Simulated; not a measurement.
Input (wB97M-V/def2-TZVPD):

Input:
```yaml
crystal:
  periodic: [false, false, false]
  atoms:
    - {symbol: Se, position_ang: [0.19742117, -0.16359053, 0.58407614]}
    - {symbol: Cl, position_ang: [0.90839488, 1.43153558, -0.62899113]}
    - {symbol: Cl, position_ang: [-1.25707067, -1.14350709, -0.61827994]}
    - {symbol: H, position_ang: [-0.78483133, 0.66559362, 1.34501945]}
basis:
  gaussian:
    orbitals: def2-TZVPD
hamiltonian:
  xc: {name: wB97M-V}
total_charge: 1
output: {forces: true}
```

End of the output:

```
mean field: 1.04 GiB planned
mean field evaluation 1: about -90395.7699 eV, gradient 3.0e1 eV
mean field evaluation 2: about -90396.0069 eV, gradient 3.2e1 eV
mean field evaluation 4: about -90398.0345 eV, gradient 9.4e-1 eV
mean field evaluation 8: about -90398.2377 eV, gradient 1.9e-1 eV
mean field evaluation 16: about -90398.2378 eV, gradient 1.1e-4 eV
mean field -90398.23783509 eV, -3322.0739663132 hartree, gradient 3.1e-5 eV, S^2 0.000000; 0 other end points of the search recorded, 0 dependent functions left out
the calculation of the forces begins
reference -90398.23790243 eV, -3322.0739687879 hartree; 34, 34 occupied and 124, 124 virtual orbitals, 1048 factors
Total energy: -90398.23790243 eV, -3322.0739687879 hartree
Atom 0 at     0.197421    -0.163591     0.584076 Å, force    -0.267566     0.223398    -0.387119 eV/Å
Atom 1 at     0.908395     1.431536    -0.628991 Å, force    -0.233123    -0.415621     0.258128 eV/Å
Atom 2 at    -1.257071    -1.143507    -0.618280 Å, force     0.370529     0.302206     0.255142 eV/Å
Atom 3 at    -0.784831     0.665594     1.345019 Å, force     0.130161    -0.109983    -0.126152 eV/Å
Dipole moment:    -0.062505     0.054153     0.382139 e Å
```

It need not be the lowest isomer of its formula.
